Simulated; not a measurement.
Geometry optimisation, DFT PBE, scalar-relativistic, plane waves, PAW.

Input:

```yaml
accuracy: low
crystal:
  lattice:
    - [4.58, 0.0, 0.0]
    - [3.435, 5.949595, 0.0]
    - [0.0, 0.0, 17.382645]
  atoms:
    - { symbol: Be, position: [-0.1666667, 0.2222222, 0.0575286] }
    - { symbol: Be, position: [0.3333333, 0.2222222, 0.0575286] }
    - { symbol: Be, position: [-0.1666667, 0.5555556, 0.0575286] }
    - { symbol: Be, position: [0.3333333, 0.5555556, 0.0575286] }
    - { symbol: Be, position: [-0.1666667, 0.8888889, 0.0575286] }
    - { symbol: Be, position: [0.3333333, 0.8888889, 0.0575286] }
    - { symbol: Be, position: [0.0, 0.0, 0.1607474] }
    - { symbol: Be, position: [0.5, 0.0, 0.1607474] }
    - { symbol: Be, position: [0.0, 0.3333333, 0.1607474] }
    - { symbol: Be, position: [0.5, 0.3333333, 0.1607474] }
    - { symbol: Be, position: [0.0, 0.6666667, 0.1607474] }
    - { symbol: Be, position: [0.5, 0.6666667, 0.1607474] }
    - { symbol: Be, position: [-0.1666667, 0.2222222, 0.2639662] }
    - { symbol: Be, position: [0.3333333, 0.2222222, 0.2639662] }
    - { symbol: Be, position: [-0.1666667, 0.5555556, 0.2639662] }
    - { symbol: Be, position: [0.3333333, 0.5555556, 0.2639662] }
    - { symbol: Be, position: [-0.1666667, 0.8888889, 0.2639662] }
    - { symbol: Be, position: [0.3333333, 0.8888889, 0.2639662] }
    - { symbol: Be, position: [0.0, 0.0, 0.3671849] }
    - { symbol: Be, position: [0.5, 0.0, 0.3671849] }
    - { symbol: Be, position: [0.0, 0.3333333, 0.3671849] }
    - { symbol: Be, position: [0.5, 0.3333333, 0.3671849] }
    - { symbol: Be, position: [0.0, 0.6666667, 0.3671849] }
    - { symbol: Be, position: [0.5, 0.6666667, 0.3671849] }
    - { symbol: Br, position: [0.1562196, 0.4436873, 0.471887] }
basis:
  ecutwfc: 420.0
kpoints:
  mp_grid: { grid: [3, 2, 1] }
hamiltonian:
  xc: pbe
scf:
  occupations: { method: fermi_dirac, width: 0.1 }
  lower_state_search: "off"
relax:
  f_tol: 0.08
  max_steps: 25
  adjacent_minimum: "off"
  constraints: [{ sites: [0, 1, 2, 3, 4, 5] }]
output:
  write_density: true
  write_potential: true
  elf: true
  volumetric_format: npy
```

Run as:

```bash
$ dft run input.yaml --threads 1 --pin off --max-ram 3072MiB --backend cpu --events-out ev --progress --plain --runs-dir out
```

Q: Where does it end, and by what steps?

A: It converged. The threshold is loose, so the end isn't yet a minimum. Limits of this set-up: coarse k mesh, thin slab, slab without dipole correction, odd electron count without spin, low accuracy level. After 2 steps the energy has fallen by 0.363 eV; Br25 moved furthest, 0.22 Å.

```json
{"step": "0", "energy less start (eV)": "0.0000", "largest force component (eV/Å)": "1.050", "accepted": "yes"}
{"step": "1", "energy less start (eV)": "-0.3078", "largest force component (eV/Å)": "0.303", "accepted": "yes"}
{"step": "2", "energy less start (eV)": "-0.3625", "largest force component (eV/Å)": "0.058", "accepted": "yes"}
```

```xyz
25
Lattice="4.5800 0.0000 0.0000 3.4350 5.9496 0.0000 0.0000 0.0000 17.3826" Properties=species:S:1:pos:R:3
Be 0.000 1.322 1.000
Be 2.290 1.322 1.000
Be 1.145 3.305 1.000
Be 3.435 3.305 1.000
Be 2.290 5.289 1.000
Be 4.580 5.289 1.000
Be -0.001 0.006 2.816
Be 2.296 0.020 2.839
Be 1.150 1.961 2.875
Be 3.432 1.972 2.867
Be 2.297 3.971 2.890
Be 4.577 3.948 2.862
Be -0.003 1.315 4.591
Be 2.293 1.329 4.672
Be 1.160 3.315 4.637
Be 3.417 3.295 4.638
Be 2.300 5.287 4.569
Be 4.573 5.305 4.538
Be 0.005 -0.010 6.413
Be 2.282 -0.064 6.353
Be 1.099 1.939 6.539
Be 3.479 1.939 6.520
Be 2.294 4.030 6.541
Be 4.573 4.029 6.305
Br 2.281 2.618 8.414
```

Run time: 31 s on 1 thread of Intel(R) Xeon(R) Platinum 8259CL CPU @ 2.50GHz (Skylake/Cascade Lake), with other jobs on the host, peak memory 0.64 GiB.
